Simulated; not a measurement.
C2H6AlFO can be A, `C[CH2][Al]([OH])[F]`, or B, `CO[CH2][AlH][F]`.

Isolated molecules relaxed with PBE0-D4/def2-TZVP; ΔE leaves out vibrations. CCSD(T)/CBS adds triple-zeta CCSD(T) − MP2 to the extrapolated MP2 energy (def2 sets, frozen cores). Functionals use def2-TZVPP. B3LYP here is the variant with VWN-RPA as its local correlation; programs differ in this. One conformer a species, not always the lowest.

A:

Z-matrix (Å, degrees):
```
C
C 1 1.529
H 1 1.092 2 111.7
H 1 1.092 2 111.7 3 119.3
H 1 1.094 2 111.6 3 -120.3
Al 2 1.940 1 115.7 3 -59.6
H 2 1.097 1 110.5 3 177.9
H 2 1.097 1 110.5 3 62.9
F 6 1.654 2 120.6 1 -179.7
O 6 1.690 2 120.8 1 0.4
H 10 0.956 6 124.0 2 179.9
```

B:

```xyz
11

C     0.170    0.191   -1.581
O     0.442   -0.887   -0.737
C    -0.369   -0.859    0.428
Al    0.234    0.541    1.686
F    -0.666    0.799    3.050
H    -0.864    0.165   -1.952
H     0.856    0.137   -2.427
H     0.323    1.159   -1.071
H    -1.436   -0.786    0.163
H    -0.254   -1.837    0.911
H     1.565    1.377    1.530
```

Task: Which is lower in electronic energy at CCSD(T)/CBS, and by how much? (An estimate is asked.)

Result: The calculation gave: A, by 70.4 kcal/mol.

Task: Give E(B) − E(A) in kcal/mol with MP2/def2-TZVPP, PBE-D4, B3LYP, r2SCAN-D4, B3LYP-D4, CCSD/def2-TZVPP, B2PLYP. (An estimate is asked.)

Result: the program gave: MP2/def2-TZVPP 72.7, PBE-D4 65.3, B3LYP 67.2, r2SCAN-D4 68.9, B3LYP-D4 67.1, CCSD/def2-TZVPP 69.7, B2PLYP 69.2. None reverses the order clearly.

Largest T1 diagnostic: 0.012.

In def2-TZVPP, CCSD(T) changes the Hartree–Fock value by +1.5 kcal/mol (the triples alone add −0.3 kcal/mol) and MP2 changes it by +4.9 kcal/mol. From PBE to PBE0 (25 % exact exchange), in def2-TZVPP and without D4, E(B) − E(A) moves by +1.9 kcal/mol.

Wall times of runs on species here (11 atoms): PBE-D4/def2-TZVPP single point (2 runs), 1.9 to 2.3 s each; PBE0-D4/def2-TZVPP single point (2 runs), 2 to 2.5 s each; B3LYP-D4/def2-TZVPP single point (2 runs), 3.3 to 4 s each; PBE0-D4/def2-TZVP relaxation (2 runs), 32 to 46 s each; PBE0-D4/def2-TZVP vibrational analysis, 1.8 min; CCSD(T)/def2-TZVPP single point (2 runs), 1.9 to 2.4 min each. They ran on 4 threads of Arm Neoverse V1 or Arm Neoverse V2. The hosts were shared with other jobs. The program was a development build.
